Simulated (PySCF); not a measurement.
Series diradicals and antiaromatic rings, computed as singlets and as triplets. All species are isolated molecules in the gas phase. One relaxed conformer stands for each flexible species; it need not be the lowest. Strings in code marks are SMILES.

These are PBE-D3(BJ)/def2-TZVP // B3LYP-D3(BJ)/def2-TZVP (PySCF 2.14.0) values and carry that method's errors. 

| species | dipole moment (D) | highest occupied spin orbital (eV) |
|---|---|---|
| multiplicity 1 (`C1=CC=C1` (singlet; the order of the spin states depends on the level)) | 0.00 | – |
| multiplicity 3 (`C1=CC=C1` (triplet; the order of the spin states depends on the level)) | 0.00 | -4.34 |
| multiplicity 1 (`[CH2]S[CH2]` (lower singlet)) | 0.29 | – |
| multiplicity 3 (`[CH2]S[CH2]` (excited triplet)) | – | ? |
| multiplicity 3 (`C1=C[CH+]C=C1` (lower triplet)) | – | -12.47 |
| multiplicity 1 (`C1=CC=CB1` (lower singlet)) | 1.05 | – |
| multiplicity 3 (`B1C=CC=C1` (excited triplet)) | 1.91 | ? |
| multiplicity 3 (`C=C(C(=C)[CH2])[CH2]` (triplet; the order of the spin states depends on the level; C–C–C–C torsion 132°)) | – | -4.65 |

Question: Some entries are withheld; supply them.

Answer: 
- multiplicity 3 (`[CH2]S[CH2]` (excited triplet)), highest occupied spin orbital (eV): -3.68
- multiplicity 3 (`B1C=CC=C1` (excited triplet)), highest occupied spin orbital (eV): -4.97
